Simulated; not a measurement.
Reactions of `C[Si](F)(F)N=C=O`.

Program: an electronic-structure code. Geometries: PBE0-D4/def2-TZVP. ΔE: electronic, gas phase. CCSD(T)/CBS is the MP2 limit (def2-TZVPP, def2-QZVPP) plus CCSD(T) − MP2 in def2-TZVPP, frozen cores. This one scheme is used for every species. For Ga outer-core shells are correlated without core-valence functions, which leaves a few kJ/mol of doubt a bond. Scalar relativity is left out up to krypton. One conformer a species, not always the lowest.

Question: Order these by ΔE at CCSD(T)/CBS, lowest first. (An estimate is asked.)
A. `C[Si](F)(F)N=C=O` + `CCOB(Cl)Cl` → `CCO[Si](C)(F)F` + `O=C=NB(Cl)Cl`
B. `C[Si](F)(F)N=C=O` + `CC(C)(C)C` → `CC(C)(C)C[Si](C)(F)F` + `N=C=O`
C. `C[Si](F)(F)N=C=O` + `CC(C)(C)[CH2][AlH][Cl]` → `CC(C)(C)C[Si](C)(F)F` + `O=C=[N][AlH][Cl]`
D. `C[Si](F)(F)N=C=O` + `[OH][Ga]([Cl])[Cl]` → `C[Si](F)(Cl)N=C=O` + `[OH][Ga]([F])[Cl]`
E. `C[Si](F)(F)N=C=O` + `C=COCC` → `C[SiH](F)N=C=O` + `C=COC(C)F`

Answer: C (-10.6 kcal/mol), A (+6.8 kcal/mol), D (+21.3 kcal/mol), B (+26.5 kcal/mol), E (+49.1 kcal/mol).

Largest T1 diagnostic: 0.018, for `N=C=O`.

Wall-clock times of runs on species here: PBE0-D4/def2-TZVP vibrational analysis (10 runs), 16 s to 3.8 min each. They ran on 2 to 4 threads of various AMD EPYC and Arm Neoverse processors (where recorded), plus one NVIDIA H100 GPU for one of the runs. Some shared hosts and GPUs; development build.
